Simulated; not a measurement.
Species: Ra3+. Configuration: [Xe] 4f14 5d9.5 6s2 6p5 5f0.5 (fractional occupations, a model configuration). Method: scalar-relativistic Kohn-Sham, r2SCAN, spin-polarised, spherical densities, finite nucleus; open shells are filled with parallel spins first (spin-orbit coupling, left out, can overturn this in heavy ions); meta-GGA in the generalised Kohn-Sham scheme; Fermi nuclear charge, rms radius 5.7211 fm; computed with a radial shooting solver on a logarithmic mesh with Libxc functionals.

Local quantities along the radius. ELF = 1/(1 + alpha^2) is the electron localisation function; alpha = (tau - tau_W)/tau_unif compares the Pauli kinetic energy density with that of the uniform gas (summed over spins); r v_xc is r times the local exchange-correlation potential of spin up (hartree bohr, multiplicative part alone); 4 pi r^2 rho is in e/bohr. tau is taken from the large components.

r (bohr)	ELF	alpha	r v_xc	4 pi r^2 rho
0.001198	0.999	0.02330	-0.1893	22.33
0.00161	0.999	0.02705	-0.2249	32.69
0.002165	0.999	0.03290	-0.2691	46.64
0.00291	0.998	0.04247	-0.3221	64.26
0.003913	0.997	0.05912	-0.3837	84.58
0.005261	0.992	0.09055	-0.4530	104.8
0.007073	0.976	0.1558	-0.5295	120.1
0.009509	0.915	0.3043	-0.6110	125.5
0.01278	0.706	0.6458	-0.6285	119.6
0.01719	0.404	1.214	-0.5688	111.2
0.02311	0.353	1.354	-0.6988	116.8
0.03107	0.575	0.8601	-0.8851	143.9
0.04177	0.741	0.5917	-1.048	169.3
0.05616	0.630	0.7656	-1.086	159.5
0.07551	0.359	1.335	-1.015	135.1
0.1015	0.511	0.9777	-1.300	149.0
0.1365	0.710	0.6392	-1.527	159.6
0.1835	0.428	1.157	-1.299	113.4
0.2467	0.390	1.252	-1.442	99.49
0.3344	0.715	0.6319	-1.846	112.7
0.4496	0.530	0.9410	-1.566	69.72
0.6044	0.339	1.398	-1.384	37.68
0.8126	0.650	0.7336	-1.553	30.04
1.093	0.473	1.056	-1.337	16.91
1.469	0.394	1.241	-1.285	8.907
1.975	0.678	0.6889	-1.254	5.223
2.655	0.564	0.8790	-0.9501	1.801
3.57	0.086	3.269	-0.3058	0.2592
4.799	0.001	32.95	-0.1968	0.01392
6.453	0.000	463.9	-0.05562	0.0003393

On this mesh the ELF has minima near r = 0.020, 0.076, 0.21, 0.60, 1.3 bohr, which separate the shells, and maxima near 0.042 (0.74), 0.14 (0.71), 0.33 (0.71), 0.81 (0.65), 2.3 (0.69).

Timing: the calculation behind this took 0.28 s of wall time on one thread (processor not recorded).
